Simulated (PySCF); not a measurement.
These 6 structures share the formula C6H10O. Computed with PySCF 2.14.0, PBE0-D3(BJ)/def2-SVP geometry optimisation, gas phase. Energies are electronic, without zero-point or thermal terms, for one conformer each. No frequencies were run at this level. Point groups hold within 0.08 Å.

Problem. Rank from lowest to highest electronic energy at this level (kJ/mol).
A. `[O:1]=[CH:2][CH:3]1[CH2:4][CH2:5][CH2:6][CH2:7]1` with O1–C2–C3–C4 6°, C2–C3–C4–C5 108°, C3–C4–C5–C6 34°, C4–C5–C6–C7 -42°, C5–C6–C7–C3 33°
B. `C1C[C@H]2CC[C@@H]1O2`
C. `[CH2:1]1[CH2:2][CH2:3][C@H:4]2[O:5][C@H:6]2[CH2:7]1` with C7–C1–C2–C3 -63°, C1–C2–C3–C4 41°, C2–C3–C4–O5 -78°, C3–C4–O5–C6 113°
D. `[CH2:1]=[CH:2][C:3](=[CH2:4])[CH2:5][O:6][CH3:7]` with C1–C2–C3–C4 180°, C2–C3–C5–O6 180°, C3–C5–O6–C7 180°
E. `[CH2:1]=[CH:2][C:3](=[O:4])[CH:5]([CH3:6])[CH3:7]` with C1–C2–C3–O4 -2°, C2–C3–C5–C6 -71°
F. `[CH3:1][C:2]1=[CH:3][CH2:4][CH2:5][CH2:6][O:7]1` with C2–C3–C4–C5 -13°, C3–C4–C5–C6 43°, C4–C5–C6–O7 -60°, C5–C6–O7–C2 45°

Solution. B (0.0), A (0.4), F (22.8), C (48.8), E (56.5), D (172.4).

As drawn, the highest has a C=C bond outside aromatic rings, which the lowest lacks. Neighbours about 10 kJ/mol apart or less (C1C[C@H]2CC[C@@H]1O2 and O=CC1CCCC1; C1CC[C@H]2O[C@H]2C1 and C=CC(=O)C(C)C) can change places with a better method, another conformer or zero-point energy.

| SMILES | E (Eh) | E rel (kJ/mol) | dipole (D) | point group | A, B, C (MHz) |
| --- | --- | --- | --- | --- | --- |
| C1C[C@H]2CC[C@@H]1O2 | -309.30201 | 0.0 | 1.52 | C2v | 3975, 3326, 2871 |
| O=CC1CCCC1 | -309.30186 | 0.4 | 2.63 | C1 | 5026, 2028, 1695 |
| CC1=CCCCO1 | -309.29333 | 22.8 | 0.83 | C1 | 4822, 2422, 1725 |
| C1CC[C@H]2O[C@H]2C1 | -309.28341 | 48.8 | 1.83 | C1 | 3890, 3198, 2126 |
| C=CC(=O)C(C)C | -309.28048 | 56.5 | 2.52 | C1 | 4708, 1795, 1456 |
| C=CC(=C)COC | -309.23635 | 172.4 | 1.20 | Cs | 4974, 1556, 1203 |

Run times: 6 timed runs behind this (PBE0-D3(BJ)/def2-SVP geometry optimisation; inputs of 17 atoms) needed 25 to 96 s of wall time each (median 50 s), on one thread (processor not recorded).
